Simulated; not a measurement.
# Nudged elastic band run: CH8N2Si

Input:

```yaml
crystal:
  periodic: [false, false, false]
  atoms:
    - { symbol: "N", position_ang: [-1.548193, -0.33492, 0.222922] }
    - { symbol: C, position_ang: [-0.69461, 0.332193, -0.783897] }
    - { symbol: Si, position_ang: [1.121747, -0.045707, -0.327561] }
    - { symbol: "N", position_ang: [1.211695, 0.431292, 1.370054] }
    - { symbol: H, position_ang: [-2.531488, -0.058616, 0.084732] }
    - { symbol: H, position_ang: [-1.537138, -1.351065, 0.048209] }
    - { symbol: H, position_ang: [-0.824633, 1.43066, -0.678256] }
    - { symbol: H, position_ang: [-0.914274, 0.085994, -1.852582] }
    - { symbol: H, position_ang: [2.088482, 0.769592, -1.156051] }
    - { symbol: H, position_ang: [1.391935, -1.515534, -0.631685] }
    - { symbol: H, position_ang: [0.324505, 0.152873, 1.818647] }
    - { symbol: H, position_ang: [1.988872, 0.048037, 1.919568] }
basis:
  gaussian: { orbitals: cc-pVDZ }
hamiltonian:
  xc: pbe
  dispersion: d4
neb:
  order_check: false
  images: 9
  f_tol: 0.05
  max_iterations: 60
  final_atoms:
    - { symbol: "N", position_ang: [-1.65445333, -0.3788408, -0.78799267] }
    - { symbol: C, position_ang: [-0.76216324, 0.56291541, -0.07161766] }
    - { symbol: Si, position_ang: [0.95774223, -0.01117134, -0.03662818] }
    - { symbol: "N", position_ang: [1.75824761, 0.15314496, 1.5289724] }
    - { symbol: H, position_ang: [-1.91564648, -0.17201193, -1.78380571] }
    - { symbol: H, position_ang: [-1.12058408, -1.27963884, -0.81990501] }
    - { symbol: H, position_ang: [-1.1371077, 1.59627808, -0.13078852] }
    - { symbol: H, position_ang: [-2.55762821, -0.57934221, -0.3098218] }
    - { symbol: H, position_ang: [2.08007903, 0.42301951, -0.98856817] }
    - { symbol: H, position_ang: [0.69381802, -1.49515144, -0.4326243] }
    - { symbol: H, position_ang: [2.5988516, 0.73850973, 1.55722052] }
    - { symbol: H, position_ang: [1.13574456, 0.38708788, 2.3096591] }
  initial_path:
    images:
      - { positions_ang: [[-1.548193, -0.33492, 0.222922], [-0.69461, 0.332193, -0.783897], [1.121747, -0.045707, -0.327561], [1.211695, 0.431292, 1.370054], [-2.531488, -0.058616, 0.084732], [-1.537138, -1.351065, 0.048209], [-0.824633, 1.43066, -0.678256], [-0.914274, 0.085994, -1.852582], [2.088482, 0.769592, -1.156051], [1.391935, -1.515534, -0.631685], [0.324505, 0.152873, 1.818647], [1.988872, 0.048037, 1.919568]] }
      - { positions_ang: [[-1.56490961, -0.32045305, 0.18328938], [-0.70474838, 0.35878361, -0.80572035], [1.10027476, -0.01027985, -0.34755432], [1.23699819, 0.42259356, 1.34772895], [-2.55118619, -0.03590669, 0.01951175], [-1.55712086, -1.32251212, 0.00986146], [-0.83972923, 1.4539404, -0.70921173], [-0.82085817, -0.07185487, -1.55326515], [2.07455624, 0.8126498, -1.14585406], [1.3853511, -1.47312097, -0.62621817], [0.33355389, 0.14851931, 1.80070811], [1.98471827, -0.01756012, 1.86082411]] }
      - { positions_ang: [[-1.58162622, -0.30598609, 0.14365676], [-0.71488676, 0.38537422, -0.8275437], [1.07880252, 0.02514729, -0.36754764], [1.26230138, 0.41389511, 1.3254039], [-2.57088439, -0.01319738, -0.0457085], [-1.57710372, -1.29395924, -0.02848608], [-0.85482545, 1.4772208, -0.74016745], [-0.72744235, -0.22970374, -1.25394829], [2.06063047, 0.85570759, -1.13565712], [1.3787672, -1.43070794, -0.62075133], [0.34260277, 0.14416561, 1.78276923], [1.98056455, -0.08315725, 1.80208021]] }
      - { positions_ang: [[-1.59834283, -0.29151914, 0.10402414], [-0.72502514, 0.41196484, -0.84936704], [1.05733028, 0.06057444, -0.38754095], [1.28760457, 0.40519667, 1.30307886], [-2.59058258, 0.00951193, -0.11092875], [-1.59708658, -1.26540636, -0.06683361], [-0.86992168, 1.5005012, -0.77112318], [-0.63402652, -0.38755261, -0.95463144], [2.04670471, 0.89876539, -1.12546017], [1.3721833, -1.38829491, -0.6152845], [0.35165166, 0.13981192, 1.76483034], [1.97641082, -0.14875437, 1.74333632]] }
      - { positions_ang: [[-1.61505944, -0.27705218, 0.06439152], [-0.73516352, 0.43855545, -0.87119039], [1.03585804, 0.09600159, -0.40753427], [1.31290776, 0.39649822, 1.28075381], [-2.61028077, 0.03222124, -0.17614901], [-1.61706944, -1.23685348, -0.10518115], [-0.88501791, 1.5237816, -0.80207891], [-0.54061069, -0.54540147, -0.65531459], [2.03277894, 0.94182318, -1.11526323], [1.3655994, -1.34588188, -0.60981766], [0.36070054, 0.13545823, 1.74689145], [1.97225709, -0.21435149, 1.68459242]] }
      - { positions_ang: [[-1.63177605, -0.26258523, 0.02475891], [-0.74530189, 0.46514606, -0.89301374], [1.01438579, 0.13142873, -0.42752759], [1.33821095, 0.38779978, 1.25842876], [-2.62997897, 0.05493055, -0.24136926], [-1.6370523, -1.2083006, -0.14352869], [-0.90011414, 1.547062, -0.83303464], [-0.44719486, -0.70325034, -0.35599773], [2.01885318, 0.98488098, -1.10506629], [1.3590155, -1.30346885, -0.60435083], [0.36974943, 0.13110453, 1.72895257], [1.96810336, -0.27994862, 1.62584853]] }
      - { positions_ang: [[-1.63631151, -0.28583635, -0.13779141], [-0.74867416, 0.48469993, -0.72873452], [1.00305708, 0.10290872, -0.34934771], [1.42221828, 0.34086881, 1.31253749], [-2.48711247, 0.00954206, -0.54985655], [-1.53375865, -1.22256825, -0.27880395], [-0.94751285, 1.55690521, -0.69258541], [-0.86928153, -0.67846872, -0.34676255], [2.03109835, 0.87250868, -1.08176666], [1.225976, -1.34180537, -0.57000552], [0.81556986, 0.25258557, 1.69460616], [1.8016316, -0.14654132, 1.76261064]] }
      - { positions_ang: [[-1.64084696, -0.30908746, -0.30034173], [-0.75204643, 0.5042538, -0.56445531], [0.99172837, 0.07438871, -0.27116783], [1.50622561, 0.29393785, 1.36664622], [-2.34424597, -0.03584644, -0.85834384], [-1.43046501, -1.2368359, -0.41407922], [-0.99491156, 1.56674843, -0.55213619], [-1.2913682, -0.65368709, -0.33752736], [2.04334352, 0.76013639, -1.05846704], [1.09293651, -1.38014188, -0.53566021], [1.2613903, 0.37406661, 1.66025975], [1.63515984, -0.01313402, 1.89937276]] }
      - { positions_ang: [[-1.64538242, -0.33233857, -0.46289204], [-0.7554187, 0.52380767, -0.40017609], [0.98039966, 0.04586869, -0.19298794], [1.59023294, 0.24700689, 1.42075495], [-2.20137948, -0.08123493, -1.16683113], [-1.32717137, -1.25110355, -0.54935448], [-1.04231027, 1.57659165, -0.41168697], [-1.71345487, -0.62890546, -0.32829217], [2.05558869, 0.64776409, -1.03516742], [0.95989701, -1.4184784, -0.50131491], [1.70721073, 0.49554765, 1.62591334], [1.46868808, 0.12027328, 2.03613487]] }
      - { positions_ang: [[-1.64991788, -0.35558969, -0.62544236], [-0.75879097, 0.54336154, -0.23589688], [0.96907094, 0.01734868, -0.11480806], [1.67424027, 0.20007592, 1.47486367], [-2.05851298, -0.12662343, -1.47531842], [-1.22387772, -1.26537119, -0.68462974], [-1.08970898, 1.58643486, -0.27123775], [-2.13554154, -0.60412384, -0.31905699], [2.06783386, 0.5353918, -1.01186779], [0.82685752, -1.45681492, -0.4669696], [2.15303116, 0.61702869, 1.59156693], [1.30221632, 0.25368058, 2.17289698]] }
      - { positions_ang: [[-1.65445333, -0.3788408, -0.78799267], [-0.76216324, 0.56291541, -0.07161766], [0.95774223, -0.01117134, -0.03662818], [1.75824761, 0.15314496, 1.5289724], [-1.91564648, -0.17201193, -1.78380571], [-1.12058408, -1.27963884, -0.81990501], [-1.1371077, 1.59627808, -0.13078852], [-2.55762821, -0.57934221, -0.3098218], [2.08007903, 0.42301951, -0.98856817], [0.69381802, -1.49515144, -0.4326243], [2.5988516, 0.73850973, 1.55722052], [1.13574456, 0.38708788, 2.3096591]] }
```

Launched with:

```bash
$ dft run input.yaml --threads 2 --pin off --max-ram 3072MiB --backend cpu --events-out ev --progress --plain --runs-dir out
```

Output, in part (warnings, iteration lines):

```
NEB end point (image 0): max|allowed force component| = 1.929e-2 eV/Å (the criterion of neb.relax_end_points is 1.000e-2)
NEB end point (image 10): max|allowed force component| = 6.123e-3 eV/Å (the criterion of neb.relax_end_points is 1.000e-2)
NEB iter   1: max|band force component| = 5.055e2 eV/Å  barrier→ = 170.8726 eV  barrier← = 168.6479 eV  Δτ_max = 0.2000 Å  (450 SCF iters)
NEB iter   2: max|band force component| = 3.103e2 eV/Å  barrier→ = 88.7989 eV  barrier← = 86.5741 eV  Δτ_max = 0.2000 Å  (315 SCF iters)
NEB iter   3: max|band force component| = 1.367e2 eV/Å  barrier→ = 48.3621 eV  barrier← = 46.1374 eV  Δτ_max = 0.2000 Å  (299 SCF iters)
NEB iter   4: max|band force component| = 8.166e1 eV/Å  barrier→ = 29.2702 eV  barrier← = 27.0455 eV  Δτ_max = 0.2000 Å  (306 SCF iters)
NEB iter   5: max|band force component| = 4.281e1 eV/Å  barrier→ = 15.9400 eV  barrier← = 13.7152 eV  Δτ_max = 0.2000 Å  (292 SCF iters)
NEB iter   6: max|band force component| = 1.972e1 eV/Å  barrier→ = 9.1401 eV  barrier← = 6.9153 eV  Δτ_max = 0.2000 Å  (292 SCF iters)
NEB iter   7: max|band force component| = 9.527e0 eV/Å  barrier→ = 5.9594 eV  barrier← = 3.7346 eV  Δτ_max = 0.1012 Å  (294 SCF iters)
NEB iter   8: max|band force component| = 5.757e0 eV/Å  barrier→ = 5.1951 eV  barrier← = 2.9703 eV  Δτ_max = 0.1036 Å  (268 SCF iters)
NEB iter   9: max|band force component| = 3.898e0 eV/Å  barrier→ = 4.9031 eV  barrier← = 2.6783 eV  Δτ_max = 0.1021 Å  (272 SCF iters)
NEB iter  10: max|band force component| = 2.863e0 eV/Å  barrier→ = 4.6776 eV  barrier← = 2.4529 eV  Δτ_max = 0.1016 Å  (272 SCF iters)
NEB iter  11: max|band force component| = 2.481e0 eV/Å  barrier→ = 4.3818 eV  barrier← = 2.1570 eV  Δτ_max = 0.1006 Å  (265 SCF iters)
NEB iter  12: max|band force component| = 2.430e0 eV/Å  barrier→ = 4.0362 eV  barrier← = 1.8114 eV  Δτ_max = 0.1007 Å  (266 SCF iters)
NEB iter  13: max|band force component| = 2.973e0 eV/Å  barrier→ = 3.6081 eV  barrier← = 1.3834 eV  Δτ_max = 0.1003 Å  (273 SCF iters)
NEB iter  14: max|band force component| = 3.050e0 eV/Å  barrier→ = 3.0795 eV  barrier← = 0.8548 eV  Δτ_max = 0.2000 Å  (263 SCF iters)
NEB iter  15: max|band force component| = 3.210e0 eV/Å  barrier→ = 2.7870 eV  barrier← = 0.5623 eV  Δτ_max = 0.2000 Å  (268 SCF iters)
NEB iter  16: max|band force component| = 2.827e0 eV/Å  barrier→ = 2.8913 eV  barrier← = 0.6665 eV  Δτ_max = 0.2000 Å  (266 SCF iters)
NEB iter  17: max|band force component| = 2.949e0 eV/Å  barrier→ = 3.0006 eV  barrier← = 0.7759 eV  Δτ_max = 0.2000 Å  (254 SCF iters)
NEB iter  18: max|band force component| = 3.978e0 eV/Å  barrier→ = 3.0155 eV  barrier← = 0.7907 eV  Δτ_max = 0.1018 Å  (262 SCF iters)
NEB iter  19: max|band force component| = 2.262e0 eV/Å  barrier→ = 3.0079 eV  barrier← = 0.7832 eV  Δτ_max = 0.1989 Å  (255 SCF iters)
NEB iter  20: max|band force component| = 2.592e0 eV/Å  barrier→ = 2.9406 eV  barrier← = 0.7159 eV  Δτ_max = 0.1005 Å  (263 SCF iters)
NEB iter  21: max|band force component| = 1.858e0 eV/Å  barrier→ = 2.8461 eV  barrier← = 0.6214 eV  Δτ_max = 0.2000 Å  (258 SCF iters)
NEB iter  22: max|band force component| = 1.005e0 eV/Å  barrier→ = 2.7037 eV  barrier← = 0.4790 eV  Δτ_max = 0.2000 Å  (255 SCF iters)
NEB iter  23: max|band force component| = 1.568e0 eV/Å  barrier→ = 2.7151 eV  barrier← = 0.4904 eV  Δτ_max = 0.2000 Å  (264 SCF iters)
NEB iter  24: max|band force component| = 1.561e0 eV/Å  barrier→ = 3.0082 eV  barrier← = 0.7834 eV  Δτ_max = 0.2000 Å  (248 SCF iters)
NEB iter  25: max|band force component| = 1.019e0 eV/Å  barrier→ = 3.4417 eV  barrier← = 1.2170 eV  Δτ_max = 0.2000 Å  (259 SCF iters)
NEB iter  26: max|band force component| = 5.743e-1 eV/Å  barrier→ = 3.6861 eV  barrier← = 1.4613 eV  Δτ_max = 0.2000 Å  (263 SCF iters)
NEB iter  27: max|band force component| = 6.145e-1 eV/Å  barrier→ = 3.4872 eV  barrier← = 1.2625 eV  Δτ_max = 0.2000 Å  (256 SCF iters)
NEB iter  28: max|band force component| = 7.837e-1 eV/Å  barrier→ = 3.1495 eV  barrier← = 0.9247 eV  Δτ_max = 0.2000 Å  (251 SCF iters)
NEB iter  29: max|band force component| = 1.072e0 eV/Å  barrier→ = 2.7236 eV  barrier← = 0.4988 eV  Δτ_max = 0.2000 Å  (251 SCF iters)
NEB iter  30: max|band force component| = 1.269e0 eV/Å  barrier→ = 2.3314 eV  barrier← = 0.1067 eV  Δτ_max = 0.2000 Å  (254 SCF iters)
NEB iter  31: max|band force component| = 1.191e0 eV/Å  barrier→ = 2.3350 eV  barrier← = 0.1102 eV  Δτ_max = 0.1988 Å  (254 SCF iters)
NEB iter  32: max|band force component| = 9.921e-1 eV/Å  barrier→ = 2.3396 eV  barrier← = 0.1149 eV  Δτ_max = 0.1977 Å  (255 SCF iters)
NEB iter  33: max|band force component| = 7.132e-1 eV/Å  barrier→ = 2.3419 eV  barrier← = 0.1172 eV  Δτ_max = 0.2000 Å  (261 SCF iters)
NEB iter  34: max|band force component| = 6.479e-1 eV/Å  barrier→ = 2.3445 eV  barrier← = 0.1198 eV  Δτ_max = 0.1999 Å  (258 SCF iters)
NEB iter  35: max|band force component| = 4.911e-1 eV/Å  barrier→ = 2.3457 eV  barrier← = 0.1209 eV  CI = image 9  Δτ_max = 0.2000 Å  (259 SCF iters)
NEB iter  36: max|band force component| = 3.617e-1 eV/Å  barrier→ = 2.3409 eV  barrier← = 0.1161 eV  CI = image 9  Δτ_max = 0.2000 Å  (253 SCF iters)
NEB iter  37: max|band force component| = 3.965e-1 eV/Å  barrier→ = 2.3730 eV  barrier← = 0.1482 eV  CI = image 9  Δτ_max = 0.2000 Å  (257 SCF iters)
NEB iter  38: max|band force component| = 6.195e-1 eV/Å  barrier→ = 2.3714 eV  barrier← = 0.1466 eV  CI = image 9  Δτ_max = 0.1000 Å  (257 SCF iters)
NEB iter  39: max|band force component| = 4.622e-1 eV/Å  barrier→ = 2.3717 eV  barrier← = 0.1470 eV  CI = image 9  Δτ_max = 0.1001 Å  (264 SCF iters)
NEB iter  40: max|band force component| = 3.245e-1 eV/Å  barrier→ = 2.3883 eV  barrier← = 0.1635 eV  CI = image 9  Δτ_max = 0.1004 Å  (259 SCF iters)
NEB iter  41: max|band force component| = 2.447e-1 eV/Å  barrier→ = 2.3876 eV  barrier← = 0.1628 eV  CI = image 9  Δτ_max = 0.1008 Å  (249 SCF iters)
NEB iter  42: max|band force component| = 2.785e-1 eV/Å  barrier→ = 2.3929 eV  barrier← = 0.1681 eV  CI = image 9  Δτ_max = 0.0506 Å  (249 SCF iters)
NEB iter  43: max|band force component| = 3.708e-1 eV/Å  barrier→ = 2.3934 eV  barrier← = 0.1687 eV  CI = image 9  Δτ_max = 0.0503 Å  (259 SCF iters)
NEB iter  44: max|band force component| = 4.815e-1 eV/Å  barrier→ = 2.3922 eV  barrier← = 0.1674 eV  CI = image 9  Δτ_max = 0.1003 Å  (249 SCF iters)
NEB iter  45: max|band force component| = 7.446e-1 eV/Å  barrier→ = 2.3814 eV  barrier← = 0.1567 eV  CI = image 9  Δτ_max = 0.1995 Å  (256 SCF iters)
NEB iter  46: max|band force component| = 9.611e-1 eV/Å  barrier→ = 2.3718 eV  barrier← = 0.1470 eV  CI = image 9  Δτ_max = 0.1983 Å  (258 SCF iters)
NEB iter  47: max|band force component| = 1.213e0 eV/Å  barrier→ = 2.3648 eV  barrier← = 0.1400 eV  CI = image 9  Δτ_max = 0.1980 Å  (266 SCF iters)
NEB iter  48: max|band force component| = 1.003e0 eV/Å  barrier→ = 2.2434 eV  barrier← = 0.0187 eV  CI = image 9  Δτ_max = 0.2000 Å  (258 SCF iters)
NEB iter  49: max|band force component| = 1.780e0 eV/Å  barrier→ = 2.1552 eV  barrier← = -0.0695 eV  CI = image 9  Δτ_max = 0.1014 Å  (275 SCF iters)
NEB iter  50: max|band force component| = 3.346e-1 eV/Å  barrier→ = 2.1884 eV  barrier← = -0.0363 eV  CI = image 9  Δτ_max = 0.2000 Å  (251 SCF iters)
NEB iter  51: max|band force component| = 3.407e-1 eV/Å  barrier→ = 2.2560 eV  barrier← = 0.0312 eV  CI = image 9  Δτ_max = 0.1007 Å  (259 SCF iters)
NEB iter  52: max|band force component| = 6.110e-1 eV/Å  barrier→ = 2.2538 eV  barrier← = 0.0290 eV  CI = image 9  Δτ_max = 0.0501 Å  (252 SCF iters)
NEB iter  53: max|band force component| = 3.628e-1 eV/Å  barrier→ = 2.2535 eV  barrier← = 0.0287 eV  CI = image 9  Δτ_max = 0.1004 Å  (254 SCF iters)
NEB iter  54: max|band force component| = 3.804e-1 eV/Å  barrier→ = 2.2609 eV  barrier← = 0.0362 eV  CI = image 9  Δτ_max = 0.0989 Å  (240 SCF iters)
NEB iter  55: max|band force component| = 7.970e-1 eV/Å  barrier→ = 2.2673 eV  barrier← = 0.0425 eV  CI = image 9  Δτ_max = 0.0501 Å  (245 SCF iters)
NEB iter  56: max|band force component| = 8.855e-1 eV/Å  barrier→ = 2.2717 eV  barrier← = 0.0470 eV  CI = image 9  Δτ_max = 0.0501 Å  (238 SCF iters)
NEB iter  57: max|band force component| = 9.456e-1 eV/Å  barrier→ = 2.2810 eV  barrier← = 0.0563 eV  CI = image 9  Δτ_max = 0.1004 Å  (238 SCF iters)
NEB iter  58: max|band force component| = 8.165e-1 eV/Å  barrier→ = 2.2927 eV  barrier← = 0.0680 eV  CI = image 9  Δτ_max = 0.2000 Å  (249 SCF iters)
NEB iter  59: max|band force component| = 7.448e-1 eV/Å  barrier→ = 2.3202 eV  barrier← = 0.0955 eV  CI = image 9  Δτ_max = 0.2000 Å  (265 SCF iters)
NEB iter  60: max|band force component| = 8.984e-1 eV/Å  barrier→ = 2.3421 eV  barrier← = 0.1174 eV  CI = image 9  Δτ_max = 0.2000 Å  (264 SCF iters)
Error: NEB band did not converge after 60 iterations: max|band force component| = 8.98e-1 eV/Å (threshold 5.0e-2); raise `neb.max_iterations` in a new run, which can start from the last band evaluated (`neb.initial_path`, with `crystal.atoms` and `neb.final_atoms` set to its first and last images), …
```

It did not converge within its limit. The band didn't meet its force threshold, so its energies are provisional: the largest band force was still 0.90 eV/Å, and over the last iterations the top moved between 2.29 and 2.34 eV. Neighbouring images lie up to 3.5 Å apart, so the band is torn or far too coarse. The orbitals stay closed-shell, which can raise the energy where a bond breaks towards radicals; this wasn't checked here.

Final band (atoms are numbered from 1 in the order of the input):

```json
{"image": "0", "path coordinate (Å)": "0.00", "energy (kcal/mol)": "0.0", "C2–H8 (Å)": "1.12", "N1–H8 (Å)": "2.21"}
{"image": "1", "path coordinate (Å)": "3.51", "energy (kcal/mol)": "1.7", "C2–H8 (Å)": "1.12", "N1–H8 (Å)": "2.21"}
{"image": "2", "path coordinate (Å)": "7.02", "energy (kcal/mol)": "2.3", "C2–H8 (Å)": "1.11", "N1–H8 (Å)": "2.11"}
{"image": "3", "path coordinate (Å)": "10.52", "energy (kcal/mol)": "2.0", "C2–H8 (Å)": "1.11", "N1–H8 (Å)": "2.11"}
{"image": "4", "path coordinate (Å)": "14.03", "energy (kcal/mol)": "3.7", "C2–H8 (Å)": "1.11", "N1–H8 (Å)": "2.12"}
{"image": "5", "path coordinate (Å)": "17.54", "energy (kcal/mol)": "1.6", "C2–H8 (Å)": "1.11", "N1–H8 (Å)": "2.11"}
{"image": "6", "path coordinate (Å)": "21.04", "energy (kcal/mol)": "2.0", "C2–H8 (Å)": "1.11", "N1–H8 (Å)": "2.10"}
{"image": "7", "path coordinate (Å)": "24.55", "energy (kcal/mol)": "33.0", "C2–H8 (Å)": "3.24", "N1–H8 (Å)": "2.26"}
{"image": "8", "path coordinate (Å)": "28.05", "energy (kcal/mol)": "46.5", "C2–H8 (Å)": "2.23", "N1–H8 (Å)": "1.05"}
{"image": "9", "path coordinate (Å)": "31.56", "energy (kcal/mol)": "54.0", "C2–H8 (Å)": "2.26", "N1–H8 (Å)": "1.04"}
{"image": "10", "path coordinate (Å)": "34.75", "energy (kcal/mol)": "51.3", "C2–H8 (Å)": "2.14", "N1–H8 (Å)": "1.04"}
```

The run took 13 min on 2 threads of Arm Neoverse V2 (shared host), peak memory 0.21 GiB.
